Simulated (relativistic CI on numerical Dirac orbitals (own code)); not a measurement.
Input to a radial Dirac CI calculation:

```
atom Fr  Z=87  charge=85  electrons=2
nucleus A=223  rms_radius_fm=5.6951
hamiltonian dirac-coulomb  breit=on  qed=on  c_scale=1
orbitals kli  potential=per-configuration
slater_scale 0.9
correlation none
mixing on
configurations
  1s2
  1s 2p
  1p 2p
  1s 1p
end
```

(1) How did the run end?

## Answers

(1) The self-consistent field of one configuration failed: SCF of 1p 2p ended with code -1.
